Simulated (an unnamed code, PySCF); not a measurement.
Gas-phase reaction 6 R1 → 6 P1 + P2, each structure at its B3LYP-D3(BJ)/def2-SVP stationary point, reached from a drawn start (curvature not checked).
P1: H2 (SMILES [H][H]), charge 0, multiplicity 1.
R1: SiH4 (SMILES [SiH4]), charge 0, multiplicity 1.
P2, H12Si6 (SMILES [SiH2]1[SiH2][SiH2][SiH2][SiH2][SiH2]1) (charge 0, multiplicity 1):
| atom | x (Å) | y (Å) | z (Å) |
|---|---|---|---|
| Si | -1.3035 | 1.3194 | -1.2702 |
| Si | 0.7486 | 2.0804 | -0.4049 |
| Si | 2.2225 | 0.2551 | -0.2181 |
| Si | 1.3035 | -1.3195 | 1.2701 |
| Si | -0.7486 | -2.0804 | 0.4048 |
| Si | -2.2225 | -0.2551 | 0.2182 |
| H | -1.0565 | 0.6540 | -2.5861 |
| H | -2.2453 | 2.4598 | -1.4866 |
| H | 1.3304 | 3.1470 | -1.2756 |
| H | 0.5162 | 2.6553 | 0.9557 |
| H | 2.3757 | -0.3821 | -1.5620 |
| H | 3.5696 | 0.7048 | 0.2481 |
| H | 2.2452 | -2.4599 | 1.4864 |
| H | 1.0565 | -0.6542 | 2.5861 |
| H | -1.3304 | -3.1470 | 1.2756 |
| H | -0.5163 | -2.6553 | -0.9557 |
| H | -2.3756 | 0.3821 | 1.5621 |
| H | -3.5696 | -0.7047 | -0.2480 |

P less R. No zero-point or thermal terms.

Run with the unnamed code; PySCF for the D3/D4 terms. No computed number here is a measurement.

Question: One of these levels gives 13.63 kcal/mol for the reaction energy. Which?
A) B3LYP-D4/def2-TZVPP
B) BLYP-D4/def2-TZVPP
C) HF/cc-pV(T+d)Z
D) PBE-D4/def2-TZVPP

Answer: B, BLYP-D4/def2-TZVPP. The others give 65.50 (HF/cc-pV(T+d)Z), -1.44 (PBE-D4/def2-TZVPP), 20.01 (B3LYP-D4/def2-TZVPP)
